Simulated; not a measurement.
Isoelectronic series with 24 electrons, all held in the configuration [Ar] 3d6, which need not be the ground one along the series. Method: Dirac Kohn-Sham, PBE, spin-unpolarised, spherical densities, point nucleus; open shells fill j = l - 1/2 first; computed with a radial shooting solver on a logarithmic mesh with Libxc functionals. Total energies (hartree) and orbital eigenvalues (eV):

ion	E (hartree)	3d5/2	3d3/2	3p3/2
Ho43+	-11210.4269	-3417.187	-3462.840	-3746.573
Er44+	-11593.6803	-3563.919	-3612.967	-3902.587
Tm45+	-11984.4931	-3713.691	-3766.322	-4061.850
Yb46+	-12382.9508	-3866.502	-3922.910	-4224.369
Lu47+	-12789.1424	-4022.356	-4082.742	-4390.154
Hf48+	-13203.1602	-4181.252	-4245.826	-4559.213
Ta49+	-13625.1002	-4343.192	-4412.169	-4731.555
W50+	-14055.0622	-4508.177	-4581.782	-4907.191
Re51+	-14493.1503	-4676.209	-4754.673	-5086.129
Os52+	-14939.4725	-4847.289	-4930.851	-5268.379
Ir53+	-15394.1416	-5021.418	-5110.327	-5453.952
Pt54+	-15857.2749	-5198.599	-5293.109	-5642.857
Au55+	-16328.9949	-5378.831	-5479.207	-5835.105
Hg56+	-16809.4292	-5562.117	-5668.632	-6030.706
Tl57+	-17298.7111	-5748.458	-5861.394	-6229.672
Pb58+	-17796.9799	-5937.857	-6057.504	-6432.012
Bi59+	-18304.3811	-6130.313	-6256.971	-6637.739
Po60+	-18821.0668	-6325.830	-6459.807	-6846.863
At61+	-19347.1963	-6524.408	-6666.022	-7059.397
Rn62+	-19882.9366	-6726.049	-6875.629	-7275.350
Fr63+	-20428.4625	-6930.755	-7088.637	-7494.736
Ra64+	-20983.9576	-7138.527	-7305.060	-7717.567
Ac65+	-21549.6145	-7349.368	-7524.908	-7943.854
Th66+	-22125.6359	-7563.277	-7748.194	-8173.609

Timing: 24 timed runs behind this took 0.08 s of wall time each, on one thread (processor not recorded).
